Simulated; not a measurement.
Results of a calculation; reference values are marked as such.
Species: Dy. Configuration: [Xe] 4f10 6s2. Code: a radial shooting solver on a logarithmic mesh with Libxc functionals. Model: scalar-relativistic Kohn-Sham, RPBE, spin-unpolarised, spherical densities, point nucleus.

Unscreened Slater integrals over Kohn-Sham orbitals (eV).

\begin{tabular}{lr}
integral & value \\ \hline
F0(4f,4f) & 29.512 \\
F2(4f,4f) & 13.549 \\
F4(4f,4f) & 8.4158 \\
F6(4f,4f) & 6.0316 \\
F0(4f,6s) & 7.7483 \\
G3(4f,6s) & 0.25769 \\
F0(4f,5p) & 18.903 \\
F2(4f,5p) & 6.5177 \\
G2(4f,5p) & 3.6369 \\
G4(4f,5p) & 2.7323 \\
F0(4f,5s) & 21.503 \\
G3(4f,5s) & 4.2096 \\
F0(6s,6s) & 5.9184 \\
F0(6s,5p) & 7.4817 \\
G1(6s,5p) & 0.49315 \\
F0(6s,5s) & 7.5814 \\
G0(6s,5s) & 0.24849 \\
F0(5p,5p) & 15.887 \\
F2(5p,5p) & 8.5122 \\
F0(5p,5s) & 17.140 \\
G1(5p,5s) & 11.359 \\
F0(5s,5s) & 18.817 \\
\end{tabular}

Derived for the open shells (J is the average intra-shell exchange parameter used in DFT+U). 4f: F4/F2 = 0.621, F6/F2 = 0.445, J = (286 F2 + 195 F4 + 250 F6)/6435 = 1.092 eV.

The calculation behind this took 0.22 s of wall time on one thread (processor not recorded).
